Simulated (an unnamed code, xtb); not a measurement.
PBE against PBE0 for C2H8F2Si2 (SMILES C[SiH2][Si@@H](F)CF), multiplicity 1. Each level is taken at its own relaxed geometries (xtb for GFN2-xTB; the unnamed code for the rest; where no basis is named, def2-TZVP; DFT functionals carry a dispersion term only where D3 is named).

The structure compared is the lowest at PBE0 among those that both levels reach and that pass the checks made (modes over 15 cm⁻¹, clear bonding, no singlet with degenerate open orbitals and, where defined, T1 under 0.022 for singlets or 0.03 for open shells and <S²> within 0.1 of the pure value). Its geometry at PBE0:

```xyz
14

C     -1.0412     1.8676    -0.4975
Si     0.1904     0.6713    -1.2527
Si     0.1398    -1.4016    -0.1490
F      1.1060    -2.4643    -0.8777
C      0.7644    -1.2562     1.6368
F      0.0279    -0.2545     2.2727
H     -0.9953     2.8341    -1.0040
H     -0.8268     2.0207     0.5619
H     -2.0602     1.4848    -0.5862
H      1.5761     1.2136    -1.1614
H     -0.1104     0.4391    -2.6939
H     -1.2284    -1.9884    -0.1267
H      0.6342    -2.1851     2.2008
H      1.8232    -0.9812     1.6770
```
Charge 0, spin multiplicity 1.

```tsv
quantity	GFN2-xTB	PBE	PBE0	PBE − PBE0
C[SiH2][Si@H](F)CF (C1) above C[SiH2][Si@@H](F)CF (C1) [another conformation, C–Si–Si–F torsions 71° against 175°] (kcal/mol)	-	0.2	0.2	0.0
C[SiH2][Si@@H](F)CF (C1) above C[SiH2][Si@@H](F)CF (C1) [another conformation, C–Si–Si–F torsions 55° against 175°] (kcal/mol)	-	0.2	0.2	0.0
mean C–H bond (Å)	1.089	1.100	1.093	+0.007
mean C–Si bond (Å)	1.910	1.899	1.887	+0.012
mean F–C bond (Å)	1.384	1.418	1.396	+0.021
mean F–Si bond (Å)	1.625	1.631	1.611	+0.020
mean Si–H bond (Å)	1.469	1.500	1.490	+0.010
mean Si–Si bond (Å)	2.313	2.358	2.349	+0.009
highest mode (cm⁻¹)	3042	3067	3147	-80
harmonic zero-point energy (kcal/mol)	58.23	58.16	60.09	-1.93
```

A dash: that level gave no like point that passes the checks.

Energy differences are electronic, without zero-point terms. The ab initio and DFT runs are restricted. Only some starts were tried; other isomers or loose complexes may lie lower. Modes are matched by rank, not by symmetry. 

PBE0 is itself an approximate functional, so these are differences between two approximations. Differences are taken before rounding.
Bonds are judged by distance (1.2 times the sum of covalent radii, 1.32 for bridging hydrogen, 1.5 where pieces are held stiffly; atoms across a flat four-ring of two O, N, S or halogen bridges, and doubly bridged s-block atoms, are not joined).
